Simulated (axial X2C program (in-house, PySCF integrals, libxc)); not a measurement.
# Worked dissociation energy of AlAt: r2SCAN0, scalar-relativistic

All values were computed with an in-house all-electron X2C program for linear molecules (integrals from PySCF). Spin-free means the one-electron spin-free X2C Hamiltonian. Basis: At dyall-cv3z [12s14p10d5f1g], Al dyall-v3z [8s8p2d1f] (cores contracted in-house); Gaussian nuclei, density fitting, unrestricted open shells. Masses: At 209.987 u, Al 26.982 u.

Molecular state: M_S = 0, Λ = 0 (closed shell).

```
E(At) (2M_S = 1, M_L = 0) : -22873.584429 hartree
E(Al) (2M_S = 1, M_L = 0) : -242.774464 hartree
E(AlAt) at Re             : -23116.489419 hartree
ωe                        : 290.8 cm⁻¹
ωexe                      : 0.795 cm⁻¹
```

Task: Work out De and D0.

Result: De = -22873.584429 + (-242.774464) − (-23116.489419) = 0.13053 hartree = 3.552 eV. The zero-point energy is ωe/2 − ωexe/4 = 145 cm⁻¹ = 0.018 eV, so D0 = 3.534 eV.

The state is one determinant whose occupation by symmetry is held fixed; it was picked as the lowest of a PBE0 search that is not exhaustive. The closed shell is kept restricted, so the energy runs too high when the bond is stretched far. Dissociation energies refer to the lowest single-determinant-based atoms at the same level and basis. Spin–orbit coupling changes these values markedly for this molecule (Re by over 0.02 Å or De by over 0.25 eV), so the spin-free numbers are a model. Spin-free De lacks the spin–orbit lowering of the heavy p-block atom, a tenth of an eV or more for 4p and 5p, up to an eV for 6p and one to two eV for 7p atoms, less what an open-shell molecule gains itself.

Each atomic determinant is the lowest at this level and need not be a pure term. Totals compare only within one Hamiltonian and basis.

Cost: the run behind this (2 atoms in its input) needed 4.9 s of wall time on one thread of Arm Neoverse V2. The host was shared with other jobs.
